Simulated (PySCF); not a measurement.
## C₅H₈O₂: calculation and literature

Bonds (- single, = double, # triple, : aromatic): C1=C2 1.325 Å, C2-C3 1.479 Å, C3=O4 1.204 Å, C3-O5 1.339 Å, O5-C6 1.431 Å, C6-C7 1.504 Å. C1 carries H8, H9; C2 carries H10; C6 carries H11, H12; C7 carries H13, H14, H15. H9 is cis to C3; H8 is trans to C3.

In vacuum, non-relativistic, fast rotation and ring inversion assumed for equivalent nuclei, single conformer. KT3/pcSseg-2 with gauge-including orbitals; PBE0-D3(BJ)/def2-TZVP geometry; PySCF 2.14.

Reference values: estimated from measurements, as parent shift plus tabulated substituent increment (solution, not stated per compound (mostly CDCl3 or CCl4); Pretsch, Buehlmann, Badertscher, Structure Determination of Organic Compounds, 4th ed. (2009)).
```json
{"atoms": "C1", "quantity": "δ 13C", "reference": "130.3", "computed": "130.1", "computed, scaled": "131.5"}
{"atoms": "C2", "quantity": "δ 13C", "reference": "129.6", "computed": "128.9", "computed, scaled": "130.2"}
```

Reference values: measured (solution, CH3CN, 313 K; J.-C. Zhuo, Molecules 4 (1999) 320).
```tsv
atoms	quantity	reference	computed	computed, scaled
O4	δ 17O vs H2O (external)	338.1	–	326.2
O5	δ 17O vs H2O (external)	163.2	–	182.8
```

Computed shifts are σ(ref) − σ with the named reference compound (TMS for H and C) calculated as an isolated molecule at the same level. The measured values may be among those fitted. Empirical linear scaling, fitted to shifts measured mostly in CDCl3 for H and C (δ vs TMS): 13C: δ = 186.84 − 1.043σ (rms 3.0 ppm, 507 shifts, 3.0 ppm with the 1 outlier that the fit left out); 17O: δ = 285.30 − 1.036σ (rms 13.6 ppm, 78 shifts, 14.9 ppm with the 1 outlier that the fit left out vs liquid water, solution or neat liquid). A few per cent of atoms miss by over 2 rms, more outside the fitted compound classes.

Question: How far are the unscaled 13C shifts from the references?

Answer: Mean signed difference -0.45 ppm, mean absolute 0.45 ppm over 2 comparisons; the largest is -0.7 ppm at C2 (α carbon of a C=C–C=O unit).

Cost: the KT3/pcSseg-2 NMR shielding run behind this (15 atoms in its input) took 85 s on one thread of Arm Neoverse V1, with a peak memory of 1.3 GiB. The host was shared, so the time is rough.
